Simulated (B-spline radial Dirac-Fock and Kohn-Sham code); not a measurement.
Magnetic form factor of the 3d shell of Mt⁸⁷⁺

System: meitnerium as Mt⁸⁷⁺, [Ar] 3d4 (predicted ground configuration).

The run's input, task.json:

```json
{"items": [{
  "Z": 109,
  "q": 87,
  "cfg": [[1, 0, 2], [2, 0, 2], [2, 1, 6], [3, 0, 2], [3, 1, 6], [3, 2, 4]],
  "A": 277,
  "rrms": 6.0196,
  "do": ["scatter"],
  "s": [0.0, 0.05, 0.1, 0.15, 0.2, 0.25, 0.3, 0.35, 0.4, 0.45, 0.5, 0.6, 0.7, 0.8, 0.9, 1.0, 1.1, 1.2, 1.4, 1.6, 1.8, 2.0, 2.5, 3.0, 3.5, 4.0, 5.0, 6.0],
  "pz": [0, 0.1, 0.14, 0.18, 0.25, 0.33, 0.45, 0.61, 0.82, 1.1, 1.5, 2.0, 2.7, 3.7, 5.0, 6.7, 9.1, 12.0, 17.0, 22.0, 30.0],
  "hv_scatter": [2000, 5000, 8047.8, 20000, 50000, 200000, 500000, 1000000]
}]}
```

Run with: `python xray_run.py task.json out`

Method: configuration-average Dirac-Fock orbitals. Computed with a radial atomic solver. ⟨j_K⟩ is the integral of the 3d radial density with the spherical Bessel function j_K(4πsr), s = sin θ/λ.

```
s (Å⁻¹)    ⟨j0⟩    ⟨j2⟩    ⟨j4⟩
      0  1.0000  0.0000  0.0000
   0.05  0.9998  0.0001  0.0000
    0.1  0.9991  0.0004  0.0000
   0.15  0.9979  0.0008  0.0000
    0.2  0.9963  0.0015  0.0000
   0.25  0.9942  0.0023  0.0000
    0.3  0.9916  0.0034  0.0000
   0.35  0.9886  0.0046  0.0000
    0.4  0.9851  0.0059  0.0000
   0.45  0.9812  0.0075  0.0000
    0.5  0.9768  0.0092  0.0000
    0.6  0.9668  0.0132  0.0001
    0.7  0.9550  0.0178  0.0001
    0.8  0.9417  0.0230  0.0002
    0.9  0.9268  0.0288  0.0004
      1  0.9104  0.0351  0.0005
    1.1  0.8926  0.0419  0.0008
    1.2  0.8736  0.0491  0.0011
    1.4  0.8319  0.0646  0.0019
    1.6  0.7864  0.0811  0.0031
```

Radial moments of the shell: ⟨r²⟩ = 0.01274, ⟨r⁴⟩ = 0.0002716, ⟨r⁶⟩ = 8.712e-06 in powers of bohr.
